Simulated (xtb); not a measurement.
xtb input (GFN1-xTB):

```bash
xtb mol.xyz --gfn 1 --sp --chrg -1 --uhf 1
```
mol.xyz:
```
4

Lu    -0.03571797     0.06494287     0.15330214
F     -1.52786790    -1.18719848    -0.35040668
F      0.09492039     1.59234282    -1.14979992
F      1.71472258    -0.91747144     0.29082303
```

Output:

```
-----------------------------------------------------------
     |                   =====================                   |
     |                           x T B                           |
     |                   =====================                   |
     |                         S. Grimme                         |
     |          Mulliken Center for Theoretical Chemistry        |
     |                    University of Bonn                     |
      -----------------------------------------------------------

   xtb is free software: you can redistribute it and/or modify it under
   the terms of the GNU Lesser General Public License as published by
   the Free Software Foundation, either version 3 of the License, or
   (at your option) any later version.

   xtb is distributed in the hope that it will be useful,
   but WITHOUT ANY WARRANTY; without even the implied warranty of
   MERCHANTABILITY or FITNESS FOR A PARTICULAR PURPOSE.  See the
   GNU Lesser General Public License for more details.

   Cite this work as:
   * C. Bannwarth, E. Caldeweyher, S. Ehlert, A. Hansen, P. Pracht,
     J. Seibert, S. Spicher, S. Grimme, WIREs Comput. Mol. Sci., 2020, 11,
     e01493. DOI: 10.1002/wcms.1493

   for GFN2-xTB:
   * C. Bannwarth, S. Ehlert and S. Grimme., J. Chem. Theory Comput., 2019,
     15, 1652-1671. DOI: 10.1021/acs.jctc.8b01176
   for GFN1-xTB:
   * S. Grimme, C. Bannwarth, P. Shushkov, J. Chem. Theory Comput., 2017,
     13, 1989-2009. DOI: 10.1021/acs.jctc.7b00118
   for GFN0-xTB:
   * P. Pracht, E. Caldeweyher, S. Ehlert, S. Grimme, ChemRxiv, 2019, preprint.
     DOI: 10.26434/chemrxiv.8326202.v1
   for GFN-FF:
   * S. Spicher and S. Grimme, Angew. Chem. Int. Ed., 2020, 59, 15665-15673.
     DOI: 10.1002/anie.202004239

   for ALPB and GBSA implicit solvation:
   * S. Ehlert, M. Stahn, S. Spicher, S. Grimme, J. Chem. Theory Comput.,
     2021, 17, 4250-4261. DOI: 10.1021/acs.jctc.1c00471

   for ddCOSMO and CPCM-X implicit solvation:
   * M. Stahn, S. Ehlert, S. Grimme, J. Phys. Chem. A,
     2023, XX, XXXX-XXXX. DOI: 10.1021/acs.jpca.3c04382

   for DFT-D4:
   * E. Caldeweyher, C. Bannwarth and S. Grimme, J. Chem. Phys., 2017,
     147, 034112. DOI: 10.1063/1.4993215
   * E. Caldeweyher, S. Ehlert, A. Hansen, H. Neugebauer, S. Spicher,
     C. Bannwarth and S. Grimme, J. Chem. Phys., 2019, 150, 154122.
     DOI: 10.1063/1.5090222
   * E. Caldeweyher, J.-M. Mewes, S. Ehlert and S. Grimme, Phys. Chem. Chem. Phys.
     2020, 22, 8499-8512. DOI: 10.1039/D0CP00502A

   for sTDA-xTB:
   * S. Grimme and C. Bannwarth, J. Chem. Phys., 2016, 145, 054103.
     DOI: 10.1063/1.4959605

   in the mass-spec context:
   * V. Asgeirsson, C. Bauer and S. Grimme, Chem. Sci., 2017, 8, 4879.
     DOI: 10.1039/c7sc00601b
   * J. Koopman and S. Grimme, ACS Omega 2019, 4, 12, 15120-15133.
     DOI: 10.1021/acsomega.9b02011

   for metadynamics refer to:
   * S. Grimme, J. Chem. Theory Comput., 2019, 155, 2847-2862
     DOI: 10.1021/acs.jctc.9b00143

   for SPH calculations refer to:
   * S. Spicher and S. Grimme, J. Chem. Theory Comput., 2021, 17, 1701-1714
     DOI: 10.1021/acs.jctc.0c01306

   for ONIOM refer to:
   * C. Plett, A. Katbashev, S. Ehlert, S. Grimme, M. Bursch,
     Phys. Chem. Chem. Phys., 2023, 25, 17860-17868. DOI: 10.1039/D3CP02178E

   for DIPRO refer to:
   * J. Kohn, N. Gildemeister, S. Grimme, D. Fazzi, A. Hansen,
     J. Chem. Phys., 2023, just accepted.

   for PTB refer to:
   * S. Grimme, M. Mueller, A. Hansen, J. Chem. Phys., 2023, 158, 124111.
     DOI: 10.1063/5.0137838

   with help from (in alphabetical order)
   P. Atkinson, C. Bannwarth, F. Bohle, G. Brandenburg, E. Caldeweyher
   M. Checinski, S. Dohm, S. Ehlert, S. Ehrlich, I. Gerasimov, C. Hölzer
   A. Katbashev, J. Kohn, J. Koopman, C. Lavigne, S. Lehtola, F. März, M. Müller,
   F. Musil, H. Neugebauer, J. Pisarek, C. Plett, P. Pracht, F. Pultar,
   J. Seibert, P. Shushkov, S. Spicher, M. Stahn, M. Steiner, T. Strunk,
   J. Stückrath, T. Rose, and J. Unsleber

   ID    Z sym.   atoms
    1   71 Lu     1
    2    9 F      2-4

           -------------------------------------------------
          |                Calculation Setup                |
           -------------------------------------------------

           -------------------------------------------------
          |                 G F N 1 - x T B                 |
           -------------------------------------------------

        Reference                      10.1021/acs.jctc.7b00118
      * Hamiltonian:
        H0-scaling (s, p, d)           1.850000    2.250000    2.000000
        zeta-weighting                 0.000000
      * Dispersion:
        s8                             2.400000
        a1                             0.630000
        a2                             5.000000
        s9                             0.000000
      * Repulsion:
        kExp                           1.500000
        rExp                           1.000000
      * Coulomb:
        alpha                          2.000000
        third order                    atomic
        anisotropic                    false
      * Halogen bond correction:
        rad-scale                      1.300000
        damping                        0.440000

          ...................................................
          :                      SETUP                      :
          :.................................................:
          :  # basis functions                  22          :
          :  # atomic orbitals                  21          :
          :  # shells                            9          :
          :  # electrons                        25          :
          :  # halogen bonds                     0          :
          :  max. iterations                   250          :
          :  Hamiltonian                  GFN1-xTB          :
          :  restarted?                      false          :
          :  GBSA solvation                  false          :
          :  PC potential                    false          :
          :  electronic temp.          300.0000000     K    :
          :  accuracy                    1.0000000          :
          :  -> integral cutoff          0.2500000E+02      :
          :  -> integral neglect         0.1000000E-07      :
          :  -> SCF convergence          0.1000000E-05 Eh   :
          :  -> wf. convergence          0.2000000E-04 e    :
          :  Broyden damping             0.4000000          :
          :  net charge                         -1          :
          :  unpaired electrons                  1          :
          ...................................................

 iter      E             dE          RMSdq      gap      omega  full diag
   1    -16.4807413 -0.164807E+02  0.844E+00    0.10       0.0  T
   2    -16.6785252 -0.197784E+00  0.456E+00    0.09       1.0  T
   3    -16.6904971 -0.119719E-01  0.261E+00    0.09       1.0  T
   4    -16.6891492  0.134789E-02  0.539E-01    0.09       1.0  T
   5    -16.6908989 -0.174969E-02  0.113E-01    0.09       1.0  T
   6    -16.6909744 -0.755006E-04  0.187E-02    0.09       2.7  T
   7    -16.6909761 -0.172214E-05  0.368E-03    0.09      13.6  T
   8    -16.6909762 -0.654279E-07  0.490E-05    0.09    1021.1  T
   9    -16.6909762 -0.692069E-11  0.275E-05    0.09    1819.9  T

   *** convergence criteria satisfied after 9 iterations ***

         #    Occupation            Energy/Eh            Energy/eV
      -------------------------------------------------------------
         1        2.0000           -0.5661198             -15.4049
       ...           ...                  ...                  ...
         7        2.0000           -0.2574651              -7.0060
         8        2.0000           -0.2522560              -6.8642
         9        2.0000           -0.2522560              -6.8642
        10        2.0000           -0.2518504              -6.8532
        11        2.0000           -0.2516504              -6.8478
        12        2.0000           -0.2516504              -6.8478
        13        0.8034           -0.0584447              -1.5904 (HOMO)
        14        0.0983           -0.0550023              -1.4967 (LUMO)
        15        0.0983           -0.0550023              -1.4967
        16        0.0000           -0.0448626              -1.2208
        17        0.0000           -0.0448626              -1.2208
        18                          0.0523443               1.4244
       ...                                ...                  ...
        21                          0.3491036               9.4996
      -------------------------------------------------------------
                  HL-Gap            0.0034424 Eh            0.0937 eV
             Fermi-level           -0.1060776 Eh           -2.8865 eV

 SCC (total)                   0 d,  0 h,  0 min,  0.004 sec
 SCC setup                      ...        0 min,  0.000 sec (  2.972%)
 Dispersion                     ...        0 min,  0.000 sec (  1.554%)
 classical contributions        ...        0 min,  0.000 sec (  0.652%)
 integral evaluation            ...        0 min,  0.001 sec ( 22.764%)
 iterations                     ...        0 min,  0.002 sec ( 39.754%)
 molecular gradient             ...        0 min,  0.001 sec ( 26.420%)
 printout                       ...        0 min,  0.000 sec (  5.510%)

         :::::::::::::::::::::::::::::::::::::::::::::::::::::
         ::                     SUMMARY                     ::
         :::::::::::::::::::::::::::::::::::::::::::::::::::::
         :: total energy             -16.686674082281 Eh    ::
         :: gradient norm              0.031842224879 Eh/a0 ::
         :: HOMO-LUMO gap              0.093672136461 eV    ::
         ::.................................................::
         :: SCC energy               -16.690976152772 Eh    ::
         :: -> electrostatic           0.315861484869 Eh    ::
         :: repulsion energy           0.004852075435 Eh    ::
         :: dispersion energy         -0.000550004944 Eh    ::
         :: halogen bond corr.         0.000000000000 Eh    ::
         :: add. restraining           0.000000000000 Eh    ::
         :: total charge              -1.000000000009 e     ::
         :::::::::::::::::::::::::::::::::::::::::::::::::::::

           -------------------------------------------------
          |                Property Printout                |
           -------------------------------------------------

    * Orbital Energies and Occupations

         #    Occupation            Energy/Eh            Energy/eV
      -------------------------------------------------------------
         1        2.0000           -0.5661198             -15.4049
         2        2.0000           -0.5526768             -15.0391
         3        2.0000           -0.5526768             -15.0391
         4        2.0000           -0.2766581              -7.5283
         5        2.0000           -0.2632630              -7.1638
         6        2.0000           -0.2574651              -7.0060
         7        2.0000           -0.2574651              -7.0060
         8        2.0000           -0.2522560              -6.8642
         9        2.0000           -0.2522560              -6.8642
        10        2.0000           -0.2518504              -6.8532
        11        2.0000           -0.2516504              -6.8478
        12        2.0000           -0.2516504              -6.8478
        13        0.8034           -0.0584447              -1.5904 (HOMO)
        14        0.0983           -0.0550023              -1.4967 (LUMO)
        15        0.0983           -0.0550023              -1.4967
        16        0.0000           -0.0448626              -1.2208
        17        0.0000           -0.0448626              -1.2208
Note: The following floating-point exceptions are signalling: IEEE_DENORMAL
normal termination of xtb
        18                          0.0523443               1.4244
        19                          0.2622183               7.1353
        20                          0.3491036               9.4996
        21                          0.3491036               9.4996
      -------------------------------------------------------------
                  HL-Gap            0.0034424 Eh            0.0937 eV
             Fermi-level           -0.1060776 Eh           -2.8865 eV

  Mulliken/CM5 charges         n(s)   n(p)   n(d)
     1Lu    0.84383  1.26865   0.507  0.683  0.966
     2F    -0.61461 -0.75622   1.767  5.847  0.000
     3F    -0.61461 -0.75622   1.767  5.847  0.000
     4F    -0.61461 -0.75622   1.767  5.847  0.000

Wiberg/Mayer (AO) data.
largest (>0.10) Wiberg bond orders for each atom

 ---------------------------------------------------------------------------
     #   Z sym  total        # sym  WBO       # sym  WBO       # sym  WBO
 ---------------------------------------------------------------------------
     1  71 Lu   1.927 --     2 F    0.642     3 F    0.642     4 F    0.642
     2   9 F    0.691 --     1 Lu   0.642
     3   9 F    0.691 --     1 Lu   0.642
     4   9 F    0.691 --     1 Lu   0.642
 ---------------------------------------------------------------------------

Topologies differ in total number of bonds
Writing topology from bond orders to xtbtopo.mol

 dipole moment from electron density (au)
     X       Y       Z
  -0.4970   0.9037   2.1332  total (Debye):    6.022

           -------------------------------------------------
          | TOTAL ENERGY              -16.686674082281 Eh   |
          | GRADIENT NORM               0.031842224879 Eh/α |
          | HOMO-LUMO GAP               0.093672136461 eV   |
           -------------------------------------------------

------------------------------------------------------------------------
------------------------------------------------------------------------
 total:
 SCF:
```
